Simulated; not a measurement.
Consider the redistribution: `[CH3][AlH][SnH2][SiH3]` + `[AlH2][O]CCCl` → `[CH3][AlH][CH2]CCl` + `[AlH2][O][SnH2][SiH3]`.

Isolated molecules relaxed with PBE0-D4/def2-TZVP; ΔE leaves out vibrations. CCSD(T)/CBS is the MP2 limit (def2-TZVPP, def2-QZVPP) plus CCSD(T) − MP2 in def2-TZVPP, frozen cores. Functionals use def2-TZVPP. B3LYP here is the variant with VWN-RPA as its local correlation; programs differ in this. Elements past krypton have def2 core potentials. For Sn outer-core shells are correlated without core-valence functions, which leaves a few kJ/mol of doubt a bond. Each species was taken in one conformer, which may not be the lowest.

| level | ΔE (kcal/mol) | difference from CCSD(T)/CBS |
| --- | --- | --- |
| PBE-D4 | -12.1 | 3.0 |
| r2SCAN-D4 | -14.5 | 0.6 |
| PBE0-D4 | -11.4 | 3.7 |
| B3LYP-D4 | -14.1 | 1.0 |
| ωB97X-V | -14.1 | 1.0 |
| ωB97M-V | -14.7 | 0.4 |
| B2PLYP | -14.7 | 0.4 |
| PBE | -11.5 | 3.6 |
| r2SCAN | -14.4 | 0.7 |
| PBE0 | -11.0 | 4.1 |
| B3LYP | -13.3 | 1.8 |
| HF/def2-TZVPP | -12.5 | 2.6 |
| MP2/def2-TZVPP | -15.7 | -0.6 |
| SCS-MP2/def2-TZVPP | -15.6 | -0.5 |
| CCSD/def2-TZVPP | -13.4 | 1.7 |
| CCSD(T)/def2-TZVPP | -14.0 | 1.1 |
| HF/def2-QZVPP | -13.4 | 1.7 |
| MP2/def2-QZVPP | -16.6 | -1.5 |
| SCS-MP2/def2-QZVPP | -16.6 | -1.5 |
| HF/CBS(def2) | -13.5 | 1.6 |
| MP2/CBS(def2) | -16.8 | -1.7 |
| CCSD/CBS(def2) | -14.6 | 0.5 |
| CCSD(T)/CBS | -15.1 | 0 |

Largest T1 diagnostic among the species: 0.014.

In def2-TZVPP, CCSD(T) changes the Hartree–Fock value by −1.4 kcal/mol (the triples alone add −0.5 kcal/mol) and MP2 changes it by −3.2 kcal/mol. The D4 term adds −0.8 kcal/mol with B3LYP and −0.4 kcal/mol with PBE0; it sums over pairs of atoms, weighted by their polarisabilities, and B3LYP, whose exchange is more repulsive, gets the larger term.

CCSD(T)/CBS has its own doubt, a few kJ/mol and more with outer-core shells, so smaller differences from it don't rank the levels.

Wall-clock times of runs on species here (11 to 13 atoms): PBE-D4/def2-TZVPP single point (4 runs), 3 to 4.8 s each; r2SCAN-D4/def2-TZVPP single point (4 runs), 6 to 9.5 s each; wB97X-V/def2-TZVPP single point (4 runs), 9.5 to 17 s each; wB97M-V/def2-TZVPP single point (4 runs), 14 to 24 s each; PBE0-D4/def2-TZVP relaxation (4 runs), 44 to 68 s each; CCSD(T)/def2-TZVPP single point (4 runs), 3.2 to 5.9 min each. They ran on 4 threads of Arm Neoverse N1 or Arm Neoverse V1. The hosts were shared, so the times are rough. The program was a development build.
